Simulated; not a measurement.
Species: Ba3+. Configuration: [Kr] 4d10 5s2 5p5 (the NIST ground configuration). All-electron calculation, Dirac Kohn-Sham, revPBE, spin-unpolarised, spherical densities, point nucleus; open shells fill j = l - 1/2 first. Program: a radial shooting solver on a logarithmic mesh with Libxc functionals.

Normalised radial functions P(r) = r R(r) (large component), r in bohr:

```
   r/bohr * 4p1/2, o 4d5/2, + 5d3/2 (the largest magnitude, 1.36, reaches the edge; | marks zero, & curves that meet)
  0.00382                             &
 0.005884                             &*
 0.009063                             & *
  0.01407                             &  *
  0.02168                             &     *
  0.03339                             +o       *
  0.05143                             |+ o       *
  0.07922                             | +    &
    0.123                         *   |   +       o
   0.1895              *              |   +        o
   0.2919                     *       |+  o
   0.4496               o        +    |                *
    0.698    o                  +     |                          *
    1.075             o               | +          *
    1.656                        o    | *         +
    2.551                            o*            +
    3.961                             &     +
    6.101                             &+
```

4p1/2: eigenvalue -217.06 eV, 2 radial nodes at r = 0.108, 0.337 bohr, <r> = 0.697 bohr, 90 % of the charge inside 1.01 bohr. 4d5/2: eigenvalue -113.93 eV, 1 radial node at r = 0.326 bohr, <r> = 0.803 bohr, 90 % of the charge inside 1.21 bohr. 5d3/2 (empty): eigenvalue -22.407 eV, 2 radial nodes at r = 0.312, 0.979 bohr, <r> = 2.49 bohr, 90 % of the charge inside 3.69 bohr.

Time and hardware: the run behind this took 0.18 s of wall time on one thread of Intel Xeon Platinum 8375C. The host was shared with other jobs.
